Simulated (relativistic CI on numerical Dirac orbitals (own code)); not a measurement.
# Electric-dipole lines of Ds LXXIII

These numbers are calculated, not measured: Dirac-Coulomb-Breit CI, orbitals from a KLI potential per configuration, model QED (radiative potential, 1s self-energy scaled to tabulated hydrogen-like ionisation energies), unscaled Slater integrals (own radial code, finite nucleus).

CI space (outside the closed core [Ar] 3d10): 4s²4p⁶4d², 4s²4p⁶4d4f, 4s²4p⁵4d³, 4s²4p⁵4d²4f, 4s4p⁶4d³, 4s4p⁶4d²4f, 4s²4p⁶4f5s, 4s²4p⁶4d5s, 4s²4p⁶4d5p, 4s²4p⁶4f², 4s²4p⁵4f³, 4s4p⁶4f³, 4s²4p⁶4f5p, 4s²4p⁵4f²5p, 4s4p⁶4f²5p. Double excitations out of closed p, d and f shells are left out; levels of such configurations are missing from the list, as are those of other unlisted configurations, and high levels can miss mixing partners.

```
λ vac (nm)                Lower                  Upper   A (s⁻¹)  log gf  S velocity/length
    2.2902    4s²4p⁶4d² ³F2 [1]   4s²4p⁶4d4f ³G°3 [38]  1.00e+13    0.74               0.90
    2.3223    4s²4p⁶4d² ³F3 [3]   4s²4p⁶4d4f ³F°3 [80]  4.82e+12    0.44               0.87
    2.3267    4s²4p⁶4d² ³F3 [3]   4s²4p⁶4d4f ³G°4 [79]  4.27e+12    0.49               0.91
    2.3294    4s²4p⁶4d² ³P0 [2]   4s²4p⁶4d4f ³D°1 [40]  7.52e+12    0.26               0.89
    2.3348    4s²4p⁶4d² ³P2 [4]   4s²4p⁶4d4f ³D°2 [81]  5.79e+12    0.37               0.88
    2.3357    4s²4p⁶4d² ³P1 [5]   4s²4p⁶4d4f ³P°1 [82]  6.13e+12    0.18               0.89
    2.3531    4s²4p⁶4d² ³P2 [4]   4s²4p⁶4d4f ³F°3 [80]  3.82e+12    0.35               0.89
    2.3710    4s²4p⁶4d² ¹G4 [6]   4s²4p⁶4d4f ³G°4 [79]  4.34e+12    0.52               0.83
    2.3792    4s²4p⁶4d² ¹G4 [6]   4s²4p⁶4d4f ¹H°5 [78]  5.75e+12    0.73               0.94
    2.3819    4s²4p⁶4d² ³F2 [1]   4s²4p⁶4d4f ³F°2 [37]  6.29e+12    0.43               0.88
    2.4020  4s²4p⁵4d³ ³P°1 [10]  4s²4p⁵4d²4f ³D2 [121]  3.66e+12    0.20               0.91
    2.4041  4s²4p⁵4d³ ³H°6 [21]  4s²4p⁵4d²4f ³I7 [195]  4.47e+12    0.76               0.92
    2.4050  4s²4p⁵4d³ ³F°3 [12]  4s²4p⁵4d²4f ³F3 [123]  3.14e+12    0.28               0.88
    2.4070  4s²4p⁵4d³ ³F°3 [12]  4s²4p⁵4d²4f ³G4 [122]  4.26e+12    0.52               0.98
    2.4100   4s²4p⁵4d³ ³D°2 [9]  4s²4p⁵4d²4f ³F3 [116]  3.40e+12    0.32               0.97
    2.4183  4s²4p⁵4d³ ³G°5 [19]  4s²4p⁵4d²4f ³I6 [193]  3.40e+12    0.59               0.93
    2.4759    4s²4p⁶4d² ³F4 [7]   4s²4p⁵4d³ ³D°3 [107]  5.19e+12    0.52               0.84
    2.4870    4s²4p⁶4d² ¹G4 [6]    4s²4p⁵4d³ ¹F°3 [77]  5.32e+12    0.54               0.87
    2.4879    4s²4p⁶4d² ³F3 [3]    4s²4p⁵4d³ ³D°2 [75]  4.48e+12    0.32               0.84
    2.5008    4s²4p⁶4d² ³P2 [4]    4s²4p⁵4d³ ³S°1 [76]  4.14e+12    0.07               0.79
    2.5149    4s²4p⁶4d² ³F4 [7]   4s²4p⁵4d³ ³F°4 [101]  6.00e+12    0.71               0.81
    2.5149    4s²4p⁶4d² ³F3 [3]    4s²4p⁵4d³ ³F°4 [74]  9.84e+11   -0.08               0.94
    2.5189    4s²4p⁶4d² ³F2 [1]    4s²4p⁵4d³ ³D°1 [35]  4.19e+12    0.08               0.80
    2.5668    4s²4p⁶4d² ¹G4 [6]    4s²4p⁵4d³ ³F°4 [74]  2.64e+12    0.37               0.73
    2.5710    4s²4p⁶4d² ³F3 [3]    4s²4p⁵4d³ ³F°3 [67]  2.00e+12    0.14               0.76
    2.5759    4s²4p⁶4d² ¹D2 [8]    4s²4p⁵4d³ ³D°3 [99]  2.01e+12    0.15               0.84
    2.5879    4s²4p⁶4d² ¹D2 [8]    4s²4p⁵4d³ ³P°2 [97]  4.02e+12    0.31               0.87
    2.5880    4s²4p⁶4d² ³P1 [5]    4s²4p⁵4d³ ¹D°2 [72]  2.18e+12    0.04               0.81
    2.6867    4s²4p⁶4d² ³F4 [7]    4s²4p⁵4d³ ³G°5 [93]  2.32e+12    0.44               0.87
    3.0087    4s²4p⁶4d² ³F4 [7]   4s²4p⁶4d4f ³G°5 [87]  9.91e+11    0.17               1.11
```

Terms are leading LS components. Brackets give the number of a level in order of energy, since labels repeat. The list gives strong lines, with weight on those to low levels, among the lowest 200 of 1718 levels, so that lines to higher ones, which can be the strongest, are missing. Levels whose partners in the same complex of configurations lie outside the list can be far off, and so can their lines. Rates are taken at the computed energies, electric ones in the length gauge. A velocity-to-length ratio far from 1 marks an uncertain rate.

At this charge energies of transitions that change n are usually good to better than 1 %, and those within a shell (Δn = 0) to a few per cent.

LS names give the leading component of a level, which can be under half, so a name can repeat, a term be missing and a line seem to break the LS rules.

Cost: the run behind this needed 3 s of wall time on one thread of AMD EPYC 7R43 (Zen 3). The host was shared with other jobs.
